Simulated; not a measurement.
Species: Ac+. Configuration: [Rn] 6d1 7s1 (not the ground configuration).

Method: non-relativistic Kohn-Sham, r2SCAN, spin-unpolarised, spherical densities, point nucleus; meta-GGA in the generalised Kohn-Sham scheme; relativity is left out, which matters for an element this heavy; computed with a radial shooting solver on a logarithmic mesh with Libxc functionals.

Energy parts (hartree):
total: -23726.5243
kinetic: 23721.5833
electron-nucleus: -56278.5386
Hartree: 9243.2893
exchange-correlation: -412.8582

Orbitals (lengths in bohr, moments of r in powers of bohr; <r^-3> diverges for s and p1/2; r(max) is where P^2 peaks):
| orbital | occ. | eigenvalue (hartree) | r(max) | <r> | <r^-3> |
|---|---|---|---|---|---|
| 1s | 2 | -3448.993 | 0.01128 | 0.01700 | - |
| 2s | 2 | -594.8693 | 0.06109 | 0.07122 | - |
| 2p | 6 | -574.5523 | 0.04733 | 0.06010 | 25350 |
| 3s | 2 | -148.4231 | 0.1654 | 0.1777 | - |
| 3p | 6 | -138.5924 | 0.1552 | 0.1688 | 5704 |
| 3d | 10 | -120.2599 | 0.1213 | 0.1466 | 1030 |
| 4s | 2 | -36.90402 | 0.3624 | 0.3815 | - |
| 4p | 6 | -32.40049 | 0.3597 | 0.3819 | 1444 |
| 4d | 10 | -24.04527 | 0.3483 | 0.3804 | 237.5 |
| 4f | 14 | -12.58203 | 0.2994 | 0.3721 | 59.18 |
| 5s | 2 | -8.08860 | 0.7577 | 0.8030 | - |
| 5p | 6 | -6.39726 | 0.7843 | 0.8416 | 321.6 |
| 5d | 10 | -3.48120 | 0.8538 | 0.9512 | 43.16 |
| 6s | 2 | -1.42356 | 1.651 | 1.808 | - |
| 6p | 6 | -0.95998 | 1.815 | 2.029 | 51.12 |
| 6d | 1 | -0.31319 | 2.395 | 2.966 | 3.939 |
| 7s | 1 | -0.27328 | 4.154 | 4.574 | - |

The highest occupied level is 7s at -7.436 eV. Virial ratio -V/T = 2.00021. The density falls to 0.001 e/bohr^3 at r = 5.05 bohr. The electron density at the nucleus is 5.082e+05 e/bohr^3.

Run time: the run behind this took 0.16 s of wall time on one thread of Arm Neoverse N1. The host was shared with other jobs.
